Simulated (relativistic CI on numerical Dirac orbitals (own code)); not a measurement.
Slater and spin-orbit integrals, Fl I

Computed by Dirac-Coulomb-Breit CI, KLI orbitals optimised for each configuration, model QED (radiative potential, 1s self-energy scaled to tabulated hydrogen-like ionisation energies up to Z = 110 and extrapolated), valence Slater integrals scaled by 0.85, P86 correlation energy added to each configuration (own radial code, finite nucleus).

Slater integrals F^k, G^k are unscaled and averaged over j, outside the closed core [Rn] 5f14 6d10; ζ comes from projecting the Hamiltonian with its Breit term on Σ l·s of the shell.

- 7s2.7p2: F^2(7p,7p) = 28341, ζ(7p) = 24128 cm⁻¹; <r>(7p) = 3.549, <r^2>(7p) = 15.02 (bohr units).
- 7s2.7p.7d: ζ(7p) = 28476, F^2(7p,7d) = 5688.3, G^1(7p,7d) = 3525.1, G^3(7p,7d) = 2141.2, ζ(7d) = -14.758 cm⁻¹; <r>(7p) = 3.255, <r^2>(7p) = 12.43, <r>(7d) = 10.22, <r^2>(7d) = 120.7 (bohr units).
- 7s2.7p.8s: ζ(7p) = 27548, G^1(7p,8s) = 7039.6 cm⁻¹; <r>(7p) = 3.359, <r^2>(7p) = 13.4, <r>(8s) = 6.921, <r^2>(8s) = 54.11 (bohr units).

In this model ζ of a weakly bound d, f or g electron outside closed shells comes out too small, for d by up to a factor of two or three and at times with the wrong sign; that of an outer p electron is too small as well.

Correlation outside the listed configurations is missing or only estimated: errors of thousands of cm⁻¹ between configurations and terms are usual at this charge. Rates and lifetimes follow the computed energies and can be off by large factors. The fine structure of a lone outer electron comes out too small, for d and f at times inverted, and misplaced configurations move strength between like terms.

Averages of the first 10 configurations, taken without configuration mixing, which lowers the lowest level and can move excited configurations by several eV; other configurations of the list can lie among them:

| Configuration | Parity | States | Average energy above the lowest level (eV) |
| --- | --- | --- | --- |
| 7s2.7p2 | even | 15 | 5.3 |
| 7s2.7p.7d | odd | 60 | 10.6 |
| 7s2.7p.8s | odd | 12 | 9.0 |
| 7s2.7p.9s | odd | 12 | 10.9 |
| 7s2.7p.8p | even | 36 | 10.3 |
| 7s2.7p.9p | even | 36 | 11.3 |
| 7s2.7p.8d | odd | 60 | 11.4 |
| 7s2.7p.6f | even | 84 | 11.4 |
| 7s2.7p.9d | odd | 60 | 11.8 |
| 7s2.7p.7f | even | 84 | 11.8 |

Timing: the run behind this took 3.2 s of wall time on one thread (processor not recorded).
